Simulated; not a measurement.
System: SeCl, charge 1, multiplicity 1. SMILES: Cl[Se+]
Geometry: optimised at B3LYP-D3(BJ)/def2-TZVP.

Quantity: vertical triplet-singlet gap (E(triplet) - E(singlet); each state is the SCF solution reached for its spin; for the singlet the Hartree-Fock reference is unstable and T1 is 0.028), in kcal/mol. Cores are frozen in MP2, double hybrids, RPA and coupled cluster. Open shells: UHF or UKS. Spin-orbit coupling is left out. The frozen core is the preceding noble-gas configuration, with the filled d and f shells of earlier blocks. Non-relativistic. CBS marks a two-point X^-3 extrapolation of the correlation energy; Hartree-Fock from the larger set.

CCSD(T)/CBS(def2-TZVPPD,def2-QZVPPD) gives -23.9 kcal/mol.

**Question.** Another calculation gave -27.3 kcal/mol. Which level was it?
A. SVWN5/def2-TZVPD
B. B2PLYP/def2-TZVPD
C. PBE0/def2-TZVPD

**Answer.** B, B2PLYP/def2-TZVPD. The others give -30.3 (PBE0), -24.7 (SVWN5) kcal/mol.
